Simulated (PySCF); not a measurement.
H₂ClSi, charge +1, singlet, geometry from GFN2-xTB (a state made from the parent by changing its charge).

Input for PySCF:
```python
from pyscf import gto, scf, dft

mol = gto.M(
    atom='''
Si   -0.942696    0.010125   -0.027079
Cl    0.980993   -0.010537    0.028179
H    -1.725989    1.238659   -0.066547
H    -1.753149   -1.201289   -0.033390
''',
    basis='aug-cc-pvdz',
    charge=1,
    spin=0,
    verbose=4,
)

mf = dft.RKS(mol)
mf.xc = 'lc_wpbe'
mf.kernel()
mf.analyze()
```

Task: What does this run give for the nuclear repulsion energy, HOMO energy, total energy, number of basis functions?

Result: 
```yaml
nuclear_repulsion_energy: 81.8539 Eh
HOMO energy: -18.84 eV
total_energy: -750.3630 Eh
number_of_basis_functions: 72
```
